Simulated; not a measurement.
Exchange energies: the exact (Fock) value of the Kohn-Sham orbitals and density-functional approximations, as 100 (|E| - |E exact|)/|E exact|, negative where the magnitude is too small. Species: Yb [Xe] 4f14 6s2; Al+ [Ne] 3s2; B+ [He] 2s2; Al3+ [Ne]. Calculated with a radial shooting solver on a logarithmic mesh with Libxc functionals: non-relativistic Kohn-Sham, r2SCAN, spin-polarised, spherical densities, point nucleus; meta-GGA in the generalised Kohn-Sham scheme. Every spin shell is full or empty, so the densities are truly spherical. Functionals are evaluated on that one density, not self-consistently.

functional	Yb	Al+	B+	Al3+
exact (hartree)	-275.890	-17.8744	-3.48886	-17.4302
LDA	-3.81	-8.45	-13.02	-8.65
PBEsol	-1.65	-3.61	-5.38	-3.78
revPBE	+0.01	+0.02	+0.21	-0.14
RPBE	+0.05	+0.20	+0.57	+0.01
PW86	-0.06	+0.71	+0.65	+0.46
OPTX	+1.98	+0.03	-0.02	-0.02
AM05	-3.58	-7.29	-10.25	-7.41
EV93	-0.20	+1.73	+4.66	+1.54
APBE	+0.54	+0.75	+0.53	+0.51
TPSS	-0.14	+0.35	+0.46	+0.26
MS2	-0.41	+0.27	+0.55	+0.17
Tao-Mo	-0.58	+0.07	+0.62	-0.06
MVS	+0.25	-0.18	-0.44	-0.11

Run times: 4 timed runs behind this took 0.1 to 0.34 s of wall time each, on one thread (processor not recorded).
